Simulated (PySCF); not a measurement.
Match the calculated data to a structure.

All candidates are C3H10SSi2.

| technique | computed result |
| --- | --- |
| Rotational structure | rotational constants A, B, C: 2.965, 0.956, 0.842 GHz [PBE0-D3(BJ)/def2-SVP] |
| 1H NMR | chemical shifts (computed TMS as zero) by class: 6.87 (1 H), 6.69 (1 H), 4.84 (2 H), 4.08 (3 H), 1.96 (3 H) ppm [GIAO KT3/pcSseg-1] |
| UV, first state | lowest singlet excitation: 4.42 eV (281 nm, f = 0.020) [TDDFT PBE0/def2-SVPD] |
| Valence photoelectron | vertical ionisation energy: 8.81 eV [ΔSCF PBE0/def2-SVPD] |
| Triplet | lowest triplet excitation (Tamm–Dancoff): 3.79 eV [TDA PBE0/def2-SVPD] |
| Dipole | 1.54 D [PBE0/def2-SVPD] |
| NMR, other nuclei | isotropic shieldings of nuclei other than C and H, by class: 401 (1 Si), 445 (1 Si), 679 (1 S) ppm [GIAO KT3/pcSseg-1] |
| UV, strongest line | among the 10 lowest singlet transitions: S4 at 5.95 eV (208 nm, f = 0.256) [TDDFT PBE0/def2-SVPD] |
| Polarisability | 114.2 au [PBE0/def2-SVPD] |
| 13C NMR | chemical shifts (computed TMS as zero) by class: 142.2 (1 C), 137.6 (1 C), 15.6 (1 C) ppm [GIAO KT3/pcSseg-1] |

Electronic properties: PySCF, gas phase, density fitting. Levels stand in brackets. One conformer (not necessarily the lowest) at the PBE0-D3(BJ)/def2-SVP geometry, without solvent, vibrations or thermal averaging. Each NMR value is the plain mean over a class of atoms that symmetry, rotation or inversion makes alike.

Problem. Which candidate is it?
A. `[SiH3]S[SiH2]C1CC1`
B. `C=CC[SiH2]S[SiH3]`
C. `CS[SiH2]/C=C\[SiH3]`

Solution. C. It is `CS[SiH2]/C=C\[SiH3]`. Numbering: `[CH3:1][S:2][SiH2:3]/[CH:4]=[CH:5]\[SiH3:6]`. Its formula, C3H10SSi2, gives 1 degree of unsaturation: 0 rings and 1 π bond in the structure found. 3 carbons fall into 3 classes; from least to most shielded: alkene CH carbon [C4] (142.2 ppm), alkene CH carbon [C5] (137.6 ppm), S-methyl carbon [C1] (15.6 ppm). Hydrogen classes from least to most shielded: 1 H on an alkene CH carbon, C5 (6.87 ppm), 1 H on an alkene CH carbon, C4 (6.69 ppm), 2 H on an SiH2 silicon, Si3 (4.84 ppm), 3 H on an SiH3 silicon, Si6 (4.08 ppm), 3 H on an S-methyl carbon, C1 (1.96 ppm). The other shieldings belong to: 401 ppm, SiH2 silicon [Si3]; 445 ppm, SiH3 silicon [Si6]; 679 ppm, sulfur bonded to C and Si [S2]. S1 is mainly HOMO→LUMO (weight 0.98); the largest Löwdin shares of the orbital it empties are 0.69 on the sulfur bonded to C and Si, 0.10 on the S-methyl carbon and 0.08 on the SiH2 silicon, of the orbital it fills 0.31 on an alkene CH carbon, 0.27 on an alkene CH carbon, 0.11 on the SiH3 silicon and 0.09 on the SiH2 silicon. The optimised geometry has point group C1 and is an asymmetric top.

The others, at the same levels:
- `C=CC[SiH2]S[SiH3]` fails: its computed lowest singlet excitation is 5.87 eV (211 nm, f = 0.016) (against 4.42 eV), vertical ionisation energy is 8.97 eV (against 8.81 eV) and lowest triplet excitation (Tamm–Dancoff) is 4.13 eV (against 3.79 eV).
- `[SiH3]S[SiH2]C1CC1` fails: it has 2 carbon classes against 3; its computed 13C shifts are 9.0 (2 C), -4.3 (1 C) ppm, 1H shifts are 4.52 (2 H), 4.50 (3 H), 0.94 (2 H), 0.41 (2 H), -0.18 (1 H) ppm and lowest singlet excitation is 5.84 eV (212 nm, f = 0.015) (against 4.42 eV).

Each candidate is one conformer, not necessarily the lowest. Dipoles, sizes and rotational constants follow the conformer. The torsions of the flexible species, by atom-mapped SMILES:
- `[CH3:1][S:2][SiH2:3]/[CH:4]=[CH:5]\[SiH3:6]`: C1–S2–Si3–C4 -61°, S2–Si3–C4–C5 107°
- `[CH2:1]=[CH:2][CH2:3][SiH2:4][S:5][SiH3:6]`: C1–C2–C3–Si4 -101°, C2–C3–Si4–S5 -174°, C3–Si4–S5–Si6 -177°
- `[SiH3:1][S:2][SiH2:3][CH:4]1[CH2:5][CH2:6]1`: Si1–S2–Si3–C4 -176°, S2–Si3–C4–C5 145°

Wall times with 16 atoms in the input: KT3/pcSseg-1 NMR shielding (2 runs), 22 to 23 s each; PBE0-D3(BJ)/def2-SVP geometry optimisation, 42 s; TDDFT PBE0/def2-SVPD (3 runs), 1.9 to 2.7 min each. They ran on one thread (processor not recorded). This isn't a like-for-like benchmark.
